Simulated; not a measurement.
C3H5NSe can be A, `CC([SeH])=C=N`, or B, `C[Se]CC#N`.

Program: an electronic-structure code. Geometries: PBE0-D4/def2-TZVP. ΔE: electronic, gas phase. CCSD(T)/CBS adds triple-zeta CCSD(T) − MP2 to the extrapolated MP2 energy (def2 sets, frozen cores). DFT in def2-TZVPP. B3LYP here is the variant with VWN-RPA as its local correlation; programs differ in this. For Se outer-core shells are correlated without core-valence functions, which leaves a few kJ/mol of doubt a bond. Scalar relativity is left out up to krypton. Each species was taken in one conformer, which may not be the lowest.

A:

```xyz
10

C     1.363    0.022    0.162
C    -0.127    0.029    0.284
Se   -0.993   -0.884    1.723
C    -0.932    0.674   -0.520
N    -1.669    1.381   -1.186
H     1.825    0.394    1.080
H     1.690    0.650   -0.669
H     1.737   -0.992   -0.007
H    -0.844   -2.242    1.167
H    -2.050    0.966   -2.033
```

B:

```xyz
10

C    -0.877   -0.289    1.319
Se    0.969   -0.713    0.903
C     1.100    0.366   -0.728
C     0.086    0.003   -1.691
N    -0.752   -0.283   -2.425
H    -0.989    0.771    1.538
H    -1.521   -0.588    0.494
H    -1.127   -0.872    2.206
H     2.094    0.179   -1.136
H     1.017    1.425   -0.480
```

Task: Which is lower in electronic energy at CCSD(T)/CBS, and by how much? (Best estimate.)

Result: Computed: B, by 24.0 kcal/mol.

Task: Give E(B) − E(A) in kcal/mol with ωB97M-V, PBE0-D4, r2SCAN-D4, CCSD(T)/def2-TZVPP, PBE-D4, CCSD/def2-TZVPP, B3LYP-D4. (Best estimate.)

Result: the program gave: ωB97M-V -21.7, PBE0-D4 -17.9, r2SCAN-D4 -17.5, CCSD(T)/def2-TZVPP -24.7, PBE-D4 -15.9, CCSD/def2-TZVPP -25.4, B3LYP-D4 -19.0. None reverses the order clearly.

Largest T1 diagnostic: 0.012.

From PBE to PBE0 (25 % exact exchange), in def2-TZVPP and without D4, E(B) − E(A) moves by −2.0 kcal/mol.

Wall-clock times of runs on species here (10 atoms): PBE-D4/def2-TZVPP single point (2 runs), 1.4 to 3.2 s each; PBE0-D4/def2-TZVPP single point (2 runs), 2 to 5 s each; r2SCAN-D4/def2-TZVPP single point (2 runs), 2.8 to 6.5 s each; wB97M-V/def2-TZVPP single point (2 runs), 6 to 16 s each; PBE0-D4/def2-TZVP relaxation (2 runs), 25 to 35 s each; CCSD(T)/def2-TZVPP single point (2 runs), 53 s to 4.2 min each. They ran on 4 threads of Arm Neoverse V1 or Intel Xeon 6975P-C. The hosts were shared, so the times are rough. The program was a development build.
